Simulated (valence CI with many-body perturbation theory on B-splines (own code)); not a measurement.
# Ds⁶⁰⁺: E2, M1 decay

Method: configuration interaction combined with many-body perturbation theory (CI+MBPT): four valence electrons over a frozen Dirac-Fock core [Kr] 4d10, a basis of 7 s, 7 p, 7 d, 7 f, 4 g, 2 h functions for each j, with the one-electron correlation potential Σ1 (screened to all orders), the two-electron term Σ2, the three-electron term Σ3, Breit, model QED; selected single and double excitations, second order for the rest, scaled by the run's own slope (own B-spline code, finite nucleus).

The last digits are not significant, and no measured levels were compared; by estimate large intervals hold to a few tenths of a per cent, small ones and those within an open d or f shell to about a per cent. The list stops below the first excitations out of the core. The start configuration was taken from a lighter ion of the sequence.

Lines 51 to 100 of 120 in falling wavelength, among levels below 327.56 eV, chosen from the decays that carry over 1 % of a level's rate. Wavelengths and rates use the calculated energies. Electric multipoles are in the length gauge, E1 and E2 with the static RPA response of the core. Weak lines are less certain than strong ones. Lines between different terms over intervals too small for the method are left out, as are lines whose strength nearly cancels. Branching is blank where the lifetime is uncertain.

Levels are named by their leading jj configuration (3d3/2^4 stands for four electrons in 3d with j = 3/2), which in mixed levels can hold well under half, so a name can repeat and another be missing. Letters in brackets count levels of one name in rising energy.

```csv
λ vac (Å),Upper,Lower,Type,A (s⁻¹),Branch %
344.3,(4f5/2^2 4f7/2^2) J=7 [a],(4f5/2^3 4f7/2) J=6 [a],M1,4.28e+05,60.2
343.6,(4f5/2^2 4f7/2^2) J=4 [b],(4f5/2^3 4f7/2) J=5 [b],M1,4.57e+04,6.8
342.9,(4f5/2^2 4f7/2^2) J=8 [a],(4f5/2^3 4f7/2) J=8,M1,4.40e+05,68.1
341.9,(4f5/2^3 4f7/2) J=2 [a],(4f5/2^4) J=2,M1,3.28e+05,99.9
337.9,(4f5/2^2 4f7/2^2) J=8 [a],(4f5/2^3 4f7/2) J=7,M1,2.06e+05,31.9
335.5,(4f5/2^2 4f7/2^2) J=2 [a],(4f5/2^3 4f7/2) J=3 [b],M1,2.34e+05,21.5
334.9,(4f5/2^2 4f7/2^2) J=1 [a],(4f5/2^3 4f7/2) J=2 [b],M1,3.56e+05,49.4
332.6,(4f5/2^3 4f7/2) J=3 [b],(4f5/2^4) J=2,M1,7.25e+05,95.6
332.5,(4f5/2^2 4f7/2^2) J=4 [a],(4f5/2^3 4f7/2) J=3 [a],M1,3.02e+05,22.7
332.0,(4f5/2^2 4f7/2^2) J=2 [b],(4f5/2^3 4f7/2) J=2 [b],M1,5.57e+05,61.5
331.6,(4f5/2^2 4f7/2^2) J=6 [b],(4f5/2^3 4f7/2) J=5 [b],M1,1.71e+05,42.4
330.8,(4f5/2^2 4f7/2^2) J=3 [a],(4f5/2^3 4f7/2) J=3 [b],M1,4.05e+04,4.0
330.6,(4f5/2^2 4f7/2^2) J=5 [b],(4f5/2^3 4f7/2) J=5 [b],M1,2.77e+05,57.1
326.7,(4f5/2^2 4f7/2^2) J=4 [c],(4f5/2^3 4f7/2) J=5 [b],M1,2.02e+04,2.0
322.1,(4f5/2^2 4f7/2^2) J=2 [a],(4f5/2^3 4f7/2) J=3 [a],M1,1.97e+05,18.2
322.0,(4f5/2^2 4f7/2^2) J=3 [a],(4f5/2^3 4f7/2) J=2 [a],M1,5.75e+05,56.9
320.9,(4f5/2^2 4f7/2^2) J=5 [a],(4f5/2^3 4f7/2) J=6 [a],M1,3.56e+04,3.5
319.4,(4f5/2^2 4f7/2^2) J=6 [a],(4f5/2^3 4f7/2) J=5 [a],M1,1.23e+06,91.2
317.9,(4f5/2^3 4f7/2) J=4 [a],(4f5/2^4) J=4,M1,5.78e+05,99.9
317.7,(4f5/2^2 4f7/2^2) J=3 [a],(4f5/2^3 4f7/2) J=3 [a],M1,2.96e+05,29.2
316.4,(4f5/2^3 4f7/2) J=2 [b],(4f5/2^4) J=2,M1,1.16e+05,99.7
315.9,(4f5/2^2 4f7/2^2) J=2 [b],(4f5/2^3 4f7/2) J=3 [b],M1,8.19e+04,9.0
308.0,(4f5/2^2 4f7/2^2) J=2 [b],(4f5/2^3 4f7/2) J=2 [a],M1,2.63e+05,29.0
307.1,(4f5/2^2 4f7/2^2) J=2 [c],(4f5/2^3 4f7/2) J=2 [b],M1,6.82e+04,6.9
306.7,(4f5/2^2 4f7/2^2) J=2 [a],(4f5/2^3 4f7/2) J=1 [a],M1,6.43e+05,59.2
305.0,(4f5/2^2 4f7/2^2) J=9,(4f5/2^3 4f7/2) J=8,M1,4.58e+05,99.9
304.9,(4f5/2^2 4f7/2^2) J=4 [b],(4f5/2^3 4f7/2) J=3 [b],M1,3.01e+05,45.0
301.2,(4f5/2^2 4f7/2^2) J=4 [a],(4f5/2^3 4f7/2) J=4 [a],M1,7.82e+05,58.8
300.1,(4f5/2^2 4f7/2^2) J=5 [a],(4f5/2^3 4f7/2) J=4 [a],M1,6.37e+05,62.5
299.0,(4f5/2^2 4f7/2^2) J=8 [b],(4f5/2^3 4f7/2) J=8,M1,3.22e+03,1.5
298.7,(4f5/2^2 4f7/2^2) J=3 [b],(4f5/2^3 4f7/2) J=2 [b],M1,1.03e+05,21.9
297.4,(4f5/2^3 4f7/2) J=6 [a],(4f5/2^4) J=4,E2,3.89e+01,1.5
295.2,(4f5/2^2 4f7/2^2) J=8 [b],(4f5/2^3 4f7/2) J=7,M1,2.17e+05,97.9
293.7,(4f5/2^2 4f7/2^2) J=4 [b],(4f5/2^3 4f7/2) J=3 [a],M1,1.52e+05,22.8
293.3,(4f5/2^2 4f7/2^2) J=2 [c],(4f5/2^3 4f7/2) J=3 [b],M1,1.89e+05,19.2
292.4,(4f5/2^2 4f7/2^2) J=1 [a],(4f5/2^3 4f7/2) J=1 [a],M1,3.61e+05,50.1
291.6,(4f5/2^2 4f7/2^2) J=4 [c],(4f5/2^3 4f7/2) J=3 [b],M1,7.49e+05,74.8
289.2,(4f5/2^3 4f7/2) J=3 [a],(4f5/2^4) J=4,M1,2.18e+05,92.0
289.0,(4f5/2^2 4f7/2^2) J=3 [a],(4f5/2^3 4f7/2) J=4 [a],M1,4.26e+04,4.2
286.4,(4f5/2^2 4f7/2^2) J=2 [c],(4f5/2^3 4f7/2) J=2 [a],M1,2.97e+05,30.2
285.6,(4f5/2^2 4f7/2^2) J=3 [b],(4f5/2^3 4f7/2) J=3 [b],M1,8.45e+04,18.0
282.9,(4f5/2^2 4f7/2^2) J=2 [c],(4f5/2^3 4f7/2) J=3 [a],M1,3.01e+05,30.6
282.5,(4f5/2^2 4f7/2^2) J=6 [b],(4f5/2^3 4f7/2) J=7,M1,1.42e+04,3.5
281.3,(4f5/2^2 4f7/2^2) J=4 [c],(4f5/2^3 4f7/2) J=3 [a],M1,7.01e+04,7.0
279.2,(4f5/2^3 4f7/2) J=3 [b],(4f5/2^4) J=4,M1,3.33e+04,4.4
279.1,(4f5/2^2 4f7/2^2) J=3 [b],(4f5/2^3 4f7/2) J=2 [a],M1,1.03e+05,21.9
277.4,(4f5/2^2 4f7/2^2) J=6 [b],(4f5/2^3 4f7/2) J=6 [a],M1,1.89e+05,46.7
276.7,(4f5/2^2 4f7/2^2) J=5 [b],(4f5/2^3 4f7/2) J=6 [a],M1,1.69e+05,35.0
276.4,(4f5/2^2 4f7/2^2) J=7 [b],(4f5/2^3 4f7/2) J=8,M1,1.38e+05,
275.8,(4f5/2^2 4f7/2^2) J=3 [b],(4f5/2^3 4f7/2) J=3 [a],M1,2.65e+04,5.7
```

Cost: the calculation behind this took 2.1 min on one thread of Intel Xeon at 2.3 GHz. The host was shared with other jobs, which can slow a run.
